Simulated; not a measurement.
Cf+, 97 electrons, occupied as [Rn] 5f10 7p1 (not the ground configuration).

All-electron calculation, scalar-relativistic Kohn-Sham, PBE, spin-unpolarised, spherical densities, finite nucleus; Fermi nuclear charge, rms radius 5.84 fm (estimated from 0.836 A^(1/3) + 0.57 fm). Program: a radial shooting solver on a logarithmic mesh with Libxc functionals.

Energy parts (eV):
part                       energy
total                  -895596.19
kinetic                1082568.51
electron-nucleus      -2293408.25
Hartree                 329656.27
exchange-correlation    -14412.72

Orbitals (lengths in bohr, moments of r in powers of bohr; r(max) is where P^2 peaks):
orbital  occ.  eigenvalue (eV)    r(max)
1s          2        -135494.4  0.007212
2s          2        -25975.82   0.04370
2p          6        -21076.11   0.03806
3s          2        -6695.286    0.1242
3p          6        -5354.653    0.1286
3d         10        -4300.691    0.1055
4s          2        -1772.668    0.2757
4p          6        -1335.758    0.2978
4d         10        -934.4543    0.3003
4f         14        -523.4588    0.2577
5s          2        -409.5914    0.5636
5p          6        -270.5070    0.6296
5d         10        -134.7487    0.7037
6s          2         -64.4652     1.188
6p          6         -32.4952     1.445
5f         10         -12.3788    0.8709
7p          1          -6.0073     4.373

The highest occupied level is 7p at -6.007 eV. The density falls to 0.001 e/bohr^3 at r = 4.72 bohr. The electron density at the nucleus is 1.149e+07 e/bohr^3 (large components only). Summed over all electrons, <r^2> = 81.31 bohr^2, which gives a Langevin (diamagnetic) susceptibility term of -64.4 x 10^-6 cm^3/mol.

The run behind this needed 0.17 s of wall time on one thread (processor not recorded).
